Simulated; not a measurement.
Reaction (ligand exchange at the Si–C bond): `OC(F)(F)[SiH2]Cl` + `N[Si](F)(F)Cl` → `F[Si](F)(Cl)N[SiH2]Cl` + `OC(F)F`

Isolated molecules relaxed with PBE0-D4/def2-TZVP; ΔE leaves out vibrations. CCSD(T)/CBS adds triple-zeta CCSD(T) − MP2 to the extrapolated MP2 energy (def2 sets, frozen cores). This one scheme is used for every species. Functionals use def2-TZVPP. Each species was taken in one conformer, which may not be the lowest.

CCSD(T)/CBS gives -101.5 kJ/mol.

(1) Another level gave -97.4 kJ/mol. Which?
A. CCSD(T)/def2-TZVPP
B. ωB97M-V/def2-TZVPP
C. PBE/def2-TZVPP
D. MP2/def2-TZVPP

Largest T1 diagnostic among the species: 0.012.

Results:

(1) B. ωB97M-V -97.4, PBE -86.8, MP2/def2-TZVPP -109.1, CCSD(T)/def2-TZVPP -104.9 kJ/mol.

From PBE to PBE0 (25 % exact exchange), in def2-TZVPP and without D4, ΔE moves by −8.5 kJ/mol. The D4 term adds −4.1 kJ/mol with B3LYP and −2.6 kJ/mol with PBE0; it sums over pairs of atoms, weighted by their polarisabilities, and B3LYP, whose exchange is more repulsive, gets the larger term. In def2-TZVPP, CCSD(T) changes the Hartree–Fock value by +9.3 kJ/mol (the triples alone add +1.4 kJ/mol) and MP2 changes it by +5.1 kJ/mol.

B3LYP here is the variant with VWN-RPA as its local correlation; programs differ in this.

CCSD(T)/CBS has its own doubt, a few kJ/mol and more with outer-core shells, so smaller differences from it don't rank the levels.

Wall times of runs on species here (6 to 10 atoms): PBE0-D4/def2-TZVPP single point (4 runs), 1.4 to 8.5 s each on 2 to 4 threads, plus one NVIDIA H100 GPU for one of the runs; PBE0-D4/def2-TZVP vibrational analysis (2 runs), 39 s to 3.3 min each on 2 to 3 threads, plus one NVIDIA H100 GPU for one of the runs. The processor was Arm Neoverse V1 (where recorded). Some hosts and some GPUs were shared, so the times are rough. The program was a development build.
